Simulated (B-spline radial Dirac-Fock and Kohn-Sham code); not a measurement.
**What relativity does to the binding energies of Ds¹³⁺**

System: darmstadtium as Ds¹³⁺, 1s2 2s2 2p6 3s2 3p6 3d10 4s2 4p6 4d10 4f14 5s2 5p6 5d10 5f11 6s2 6p6 (tabulated as the ground configuration, which this calculation does not bear out).

Both columns are ΔSCF binding energies of the configuration average from a radial atomic solver: non-relativistic Hartree-Fock with a point nucleus, and Dirac-Fock with a finite nucleus and the Coulomb interaction alone, averaged over the two j levels with weights 2j+1.

```csv
shell,Hartree-Fock (eV),Dirac-Fock (eV),shift (eV),shift (%)
1s,146573.3,183352.5,+36779.23,+25.09
2s,26741.5,37295.2,+10553.74,+39.47
2p,26001.3,29711.3,+3710.04,+14.27
3s,7412.1,10201.2,+2789.09,+37.63
3p,7037.3,8119.5,+1082.23,+15.38
3d,6343.8,6309.8,-33.92,-0.53
4s,2282.8,3099.5,+816.73,+35.78
4p,2097.7,2406.6,+308.98,+14.73
4d,1752.2,1737.9,-14.21,-0.81
5s,746.4,979.4,+232.95,+31.21
5p,663.5,743.7,+80.18,+12.08
5d,512.0,501.4,-10.68,-2.09
5f,319.6,295.7,-23.91,-7.48
6s,289.4,352.0,+62.64,+21.64
6p,254.6,274.0,+19.44,+7.64
```

Relativity binds 1s, 2s, 2p, 3s, 3p, 4s, 4p, 5s, 5p, 6s, 6p more strongly, among those listed most of all 2s in relative terms, and 3d, 4d, 5d, 5f more weakly, because the contracted s and p shells screen the nucleus better.
